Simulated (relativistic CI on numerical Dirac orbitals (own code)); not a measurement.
Computed by Dirac-Coulomb-Breit CI, KLI orbitals optimised for each configuration, model QED, unscaled Slater integrals (own radial code, finite nucleus).

CI space (outside the closed core [Kr]): 4d¹⁰4f¹⁴5s, 4d¹⁰4f¹⁴5p, 4d¹⁰4f¹³5s², 4d¹⁰4f¹⁴5d, 4d¹⁰4f¹²5s5p², 4d¹⁰4f¹³5s5p, 4d¹⁰4f¹⁴5f, 4d¹⁰4f¹²5s²5p, 4d¹⁰4f¹³5p², 4d¹⁰4f¹⁴5g, 4d¹⁰4f¹²5s5d², 4d¹⁰4f¹²5s²5d, 4d¹⁰4f¹³5p5d, 4d¹⁰4f¹³5s5d, 4d¹⁰4f¹⁴6s, 4d¹⁰4f¹²5s5p5d, 4d¹⁰4f¹²5s5f², 4d¹⁰4f¹²5s²5f, 4d¹⁰4f¹³5d², 4d¹⁰4f¹³5p5f, 4d¹⁰4f¹⁴6p, 4d⁹4f¹⁴5s², 4d¹⁰4f¹³5s5f, 4d¹⁰4f¹³5s6s, 4d⁹4f¹³5s²5p, 4d¹⁰4f¹⁴6d, 4d⁹4f¹⁴5p², 4d¹⁰4f¹²5s5p5f, 4d¹⁰4f¹³5s6p, 4d⁹4f¹⁴5s5p, 4d¹⁰4f¹⁴6f, 4d⁹4f¹³5s5p², 4d¹⁰4f¹⁴7s, 4d¹⁰4f¹³5s5g, 4d¹⁰4f¹²5s5p5g, 4d⁹4f¹³5s²5d. Levels of other configurations are missing.

At this charge transitions that keep the count of f electrons are usually good to a few per cent. Levels that differ in their count of f electrons can be misplaced by several ten thousand cm⁻¹, since the correlation energy of f electrons is missing or only estimated; rates across such gaps can be off by orders of magnitude.

Outline of the computed level scheme of Fr XXVII. Lowest level of each configuration: 4d¹⁰4f¹⁴5s ²S1/2 at 0.000 eV; 4d¹⁰4f¹⁴5p ²P°1/2 at 58.820 eV; 4d¹⁰4f¹³5s² ²F°7/2 at 90.528 eV; 4d¹⁰4f¹³5s5p ⁴D7/2 at 142.451 eV; 4d¹⁰4f¹⁴5d ²D3/2 at 199.256 eV; 4d¹⁰4f¹³5p² ²F°7/2 at 208.427 eV; 4d¹⁰4f¹²5s²5p ⁴G°11/2 at 240.748 eV.

Some strong electric-dipole decays among the lowest 45 levels: 4d¹⁰4f¹⁴5d ²D3/2 → 4d¹⁰4f¹⁴5p ²P°1/2 (4.9e+11 s⁻¹); 4d¹⁰4f¹³5s5p ²F5/2 → 4d¹⁰4f¹³5s² ²F°5/2 (3.5e+11 s⁻¹); 4d¹⁰4f¹³5s5p ²F7/2 → 4d¹⁰4f¹³5s² ²F°7/2 (3.5e+11 s⁻¹); 4d¹⁰4f¹³5s5p ²G7/2 → 4d¹⁰4f¹³5s² ²F°5/2 (3.2e+11 s⁻¹); 4d¹⁰4f¹³5s5p ²G9/2 → 4d¹⁰4f¹³5s² ²F°7/2 (3.1e+11 s⁻¹); 4d¹⁰4f¹³5s5p ²D3/2 → 4d¹⁰4f¹³5s² ²F°5/2 (3.0e+11 s⁻¹); 4d¹⁰4f¹⁴5d ²D5/2 → 4d¹⁰4f¹⁴5p ²P°3/2 (2.4e+11 s⁻¹); 4d¹⁰4f¹³5s5p ²D5/2 → 4d¹⁰4f¹³5s² ²F°7/2 (2.0e+11 s⁻¹).

LS names give the leading component of a level, which can be under half, so a name can repeat, a term be missing and a line seem to break the LS rules.

The run behind this took 15 s on one thread (processor not recorded).
